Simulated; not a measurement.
Br⁻ ··· CS₂

The pair of Br⁻ (SMILES [Br-], atom 1) and CS₂ (SMILES S=C=S, atoms 2–4), both closed shells, in one local arrangement (a lower one may exist), relaxed at PBE0-D4/def2-TZVPD:

```
4
angstrom
Br 0.4159 -0.2067 -3.3405
S -0.9314 0.1236 2.4595
C -0.1025 0.0711 1.1208
S 0.6178 0.0121 -0.2397
```

Computed with an electronic-structure code (basis: def2-TZVPPD, with def2-QZVPPD for the basis limit); correlated methods freeze the cores. Filled d shells of the heavier atoms are correlated. The def2 sets are not built for correlating such inner shells, so the correlated values are less sure here. B3LYP uses VWN-RPA correlation. Extrapolation: Hartree–Fock as exp(−7.88 √X), correlation as X^−2.97. Interaction energies count from these two fragments, frozen as in the pair, with the counterpoise correction; negative means bound.

Q: What is the interaction energy by CCSD(T) at an estimated basis limit (MP2 extrapolated from triple and quadruple zeta, plus CCSD(T) − MP2 in triple zeta)? (To be estimated.)

A: By the calculation: -36.1 kJ/mol. Hartree–Fock alone gives -13.0 kJ/mol at the basis limit. It counts from the two fragments frozen as in the pair.

The same quantity by other methods in triple zeta, and each one's difference from that estimate:
```
   method  E_int (kJ/mol)  difference
   PBE-D4           -48.5       -12.4
revPBE-D4           -45.0        -9.0
  BLYP-D4           -43.1        -7.0
r2SCAN-D4           -42.6        -6.5
   B97M-V           -39.0        -2.9
  PBE0-D4           -41.5        -5.5
 B3LYP-D4           -39.0        -2.9
 HSE06-D4           -42.4        -6.3
  wB97X-V           -32.2         3.9
  wB97M-V           -33.3         2.8
   B2PLYP           -31.4         4.7
       HF           -12.7        23.4
      MP2           -34.3         1.8
     CCSD           -26.7         9.4
  CCSD(T)           -29.2         6.9
```
Differences are method less estimate.

Q: Which atoms make the shortest contact between the fragments?

A: Br1 and S4, 3.12 Å apart.

Energy to bend the free fragments (PBE0-D4 minima) into their shapes in the pair, CCSD(T)/def2-TZVPPD: CS₂ 1.4 kJ/mol. This must be added to the interaction energy to get the binding energy from relaxed fragments.

Basis-set superposition shift (counterpoise-corrected less uncorrected): CCSD(T) 4.2; MP2 4.0; HF 0.4; PBE0-D4 0.4; wB97M-V 0.4 kJ/mol.

T1 diagnostic: at most 0.021.

For scale, one of the runs: CCSD(T)/def2-TZVPPD, 196 basis functions, launched by `dft run in.yaml --threads 4 --pin off --events-out ev --progress --plain --max-ram 9574MiB`. The run took 62 s on 4 CPU threads of an Arm Neoverse V1 (shared host), with 2.2 GiB of host memory at its peak.
